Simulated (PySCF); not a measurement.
Cost of response and excited-state runs on `O=Cc1cnc[nH+]c1`, [C$_{5}$H$_{5}$N$_{2}$O]+, charge +1

Geometry (Å), atoms numbered from 1 in this order:
```xyz
13

O     2.5604    1.4110    0.5650
C     2.2067    0.3258    0.2235
C     0.7507   -0.0124    0.0395
C     0.2807   -1.2690   -0.3623
N    -1.0141   -1.5088   -0.5102
C    -1.8724   -0.5613   -0.2780
N    -1.4998    0.6748    0.1134
C    -0.2080    0.9677    0.2762
H     2.8918   -0.5083    0.0148
H     0.9467   -2.0979   -0.5701
H    -2.9265   -0.7756   -0.4048
H    -2.2074    1.3907    0.2861
H     0.0867    1.9638    0.5893
```

Total charge +1.

PySCF with density fitting, on 1 thread of an Arm Neoverse V1, shared host. Command: `OMP_NUM_THREADS=1 python excited_run.py task.json out`

(1) How long does this run take, and how much memory?
- vibronic structure, B3LYP/6-31+G*; full response; writes grids

## Answers

(1) 
```
               run          level  basis functions  wall time  peak memory (GiB)
vibronic structure  B3LYP/6-31+G*              154       37 s               0.74
```
Times from a shared host are rough.
